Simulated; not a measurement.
Task: All-electron atom: Hs3+ in [Rn] 5f14 6d4 7s1. Calculated with a radial shooting solver on a logarithmic mesh with Libxc functionals: Dirac Kohn-Sham, BLYP, spin-unpolarised, spherical densities, point nucleus; open shells fill j = l - 1/2 first. Some entries of the table are withheld. Estimate them.

orbital  occ.  eigenvalue (eV)  <1/r> (bohr^-1)
1s1/2       2        -174540.3            173.9
2s1/2       2              (1)            45.85
2p1/2       2              (2)            45.51
2p3/2       4              (3)            27.52
3s1/2       2        -9255.351            16.13
3p1/2       2        -8753.866            15.95
3p3/2       4        -6626.322            11.16
3d3/2       4        -5906.631            11.06
3d5/2       6        -5528.454            10.30
4s1/2       2        -2603.640            6.860
4p1/2       2        -2369.933            6.717
4p3/2       4        -1772.875            5.085
4d3/2       4              (4)            4.916
4d5/2       6              (5)            4.646
4f5/2       6        -872.2554            4.427
4f7/2       8        -843.4311            4.326
5s1/2       2        -668.1667            3.145
5p1/2       2              (6)            3.021
5p3/2       4              (7)            2.387
5d3/2       4        -261.3701            2.178
5d5/2       6        -237.6024            2.066
6s1/2       2        -135.2175            1.357
6p1/2       2        -101.8287            1.234
5f5/2       6         -75.1836              (8)
6p3/2       4         -70.8310           0.9668
5f7/2       8         -70.6888              (9)
6d3/2       4         -34.7320           0.7212
7s1/2       1         -33.1574           0.5357
6d5/2       0         -32.2906           0.6782

Result: 
(1) 2s1/2 eigenvalue (eV): -34865.22
(2) 2p1/2 eigenvalue (eV): -33737.22
(3) 2p3/2 eigenvalue (eV): -24868.29
(4) 4d3/2 eigenvalue (eV): -1426.935
(5) 4d5/2 eigenvalue (eV): -1327.370
(6) 5p1/2 eigenvalue (eV): -567.9144
(7) 5p3/2 eigenvalue (eV): -402.2845
(8) 5f5/2 <1/r> (bohr^-1): 1.649
(9) 5f7/2 <1/r> (bohr^-1): 1.605

Timing: the calculation behind this needed 0.31 s on one thread (processor not recorded).
